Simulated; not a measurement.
Species: Ra. Configuration: [Rn] 7s2 (the NIST ground configuration). Method: scalar-relativistic Kohn-Sham, PBEsol, spin-polarised, spherical densities, point nucleus; hard spherical wall at 4 bohr; computed with a radial shooting solver on a logarithmic mesh with Libxc functionals.

Unscreened Slater integrals over Kohn-Sham orbitals (eV). They are taken over the spin-up orbitals. Empty in this configuration: 6d.

F0(7s,7s): 9.6758
F0(7s,6p): 10.516
G1(7s,6p): 1.8151
F0(7s,6s): 11.101
G0(7s,6s): 1.0284
F0(7s,5d): 12.382
G2(7s,5d): 1.1390
F0(7s,6d): 9.8735
G2(7s,6d): 3.3636
F0(6p,6p): 12.120
F2(6p,6p): 6.7977
F0(6p,6s): 13.057
G1(6p,6s): 8.3123
F0(6p,5d): 14.628
F2(6p,5d): 4.8354
G1(6p,5d): 1.5606
G3(6p,5d): 1.4334
F0(6p,6d): 10.961
F2(6p,6d): 5.9375
G1(6p,6d): 6.6362
G3(6p,6d): 4.3780
F0(6s,6s): 14.454
F0(6s,5d): 17.059
G2(6s,5d): 3.1115
F0(6s,6d): 11.491
G2(6s,6d): 3.5825
F0(5d,5d): 24.449
F2(5d,5d): 12.929
F4(5d,5d): 8.7538
F0(5d,6d): 12.462
F2(5d,6d): 3.2884
F4(5d,6d): 1.5061
G0(5d,6d): 0.69563
G2(5d,6d): 0.90794
G4(5d,6d): 0.76979
F0(6d,6d): 10.253
F2(6d,6d): 6.0349
F4(6d,6d): 4.3057

The calculation behind this took 0.44 s of wall time on one thread (processor not recorded).
